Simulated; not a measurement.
`C=C(C)S[SiH3]` + HCl → `C=C(C)Cl` + `[SiH3]S`  (substitution at a C–S bond)

Isolated molecules relaxed with PBE0-D4/def2-TZVP; ΔE leaves out vibrations. CCSD(T)/CBS is the MP2 limit (def2-TZVPP, def2-QZVPP) plus CCSD(T) − MP2 in def2-TZVPP, frozen cores. This one scheme is used for every species. DFT in def2-TZVPP. One conformer a species, not always the lowest.

`C=C(C)S[SiH3]`:

Cartesian coordinates in Å:
```
C 0.241 1.526 0.802
C 0.472 0.230 0.634
C 0.062 -0.832 1.599
S 1.365 -0.354 -0.807
Si -0.295 -0.336 -2.140
H -0.288 1.881 1.681
H 0.570 2.263 0.080
H -0.455 -0.402 2.459
H -0.597 -1.559 1.117
H 0.937 -1.385 1.954
H -0.741 1.050 -2.433
H 0.161 -0.992 -3.392
H -1.433 -1.090 -1.553
```

HCl:

Z-matrix (Å, degrees):
```
Cl
H 1 1.279
```

`C=C(C)Cl`:

Cartesian coordinates in Å:
```
C 1.266 0.508 -0.338
C 0.016 0.091 -0.459
C -0.854 -0.418 0.633
Cl -0.756 0.109 -2.018
H 1.836 0.865 -1.184
H 1.741 0.494 0.635
H -1.754 0.195 0.726
H -1.178 -1.440 0.423
H -0.317 -0.404 1.582
```

`[SiH3]S`:

```xyz
6

Si    0.316   -0.232    0.354
S    -0.247    0.592   -1.536
H     0.256    0.785    1.434
H     1.713   -0.690    0.167
H    -0.548   -1.380    0.729
H    -1.489    0.924   -1.147
```

| level | ΔE (kcal/mol) |
| --- | --- |
| PBE-D4 | 1.8 |
| PBE0-D4 | 2.1 |
| ωB97X-V | 1.5 |
| HF/def2-TZVPP | -0.6 |
| SCS-MP2/def2-TZVPP | 2.6 |
| CCSD(T)/def2-TZVPP | 2.6 |
| HF/CBS(def2) | -0.6 |
| MP2/CBS(def2) | 3.7 |

Q: What does CCSD(T)/CBS give? (Estimate.)

A: Computed: +2.7 kcal/mol. The listed levels differ from it by -0.9, -0.6, -1.2, -3.3, -0.1, -0.1, -3.3, 1.0 kcal/mol.

Largest T1 diagnostic among the species: 0.011.

In def2-TZVPP, CCSD(T) changes the Hartree–Fock value by +3.2 kcal/mol (the triples alone add +0.6 kcal/mol) and MP2 changes it by +4.2 kcal/mol. The D4 term adds +2.7 kcal/mol with B3LYP and +1.6 kcal/mol with PBE0; it sums over pairs of atoms, weighted by their polarisabilities, and B3LYP, whose exchange is more repulsive, gets the larger term.

B3LYP here is the variant with VWN-RPA as its local correlation; programs differ in this.

CCSD(T)/CBS has its own doubt, a few kJ/mol and more with outer-core shells, so smaller differences from it don't rank the levels.

Wall times of runs on species here (2 to 13 atoms): CCSD(T)/def2-QZVPP single point, 0.95 s on 2 threads; PBE-D4/def2-TZVPP single point (4 runs), 0.25 to 3.4 s each on 2 to 4 threads; wB97X-V/def2-TZVPP single point (4 runs), 0.6 to 11 s each on 2 to 4 threads; MP2/def2-QZVPP single point (3 runs), 5.5 to 46 s each on 2 to 4 threads; CCSD(T)/def2-TZVPP single point (4 runs), 0.25 s to 4.2 min each on 2 to 4 threads; PBE0-D4/def2-TZVP vibrational analysis (3 runs), 1.5 to 53 s each on 2 to 4 threads. They ran on Arm Neoverse V1 or Arm Neoverse V2 (where recorded). Some hosts were shared, and the program was a development build.
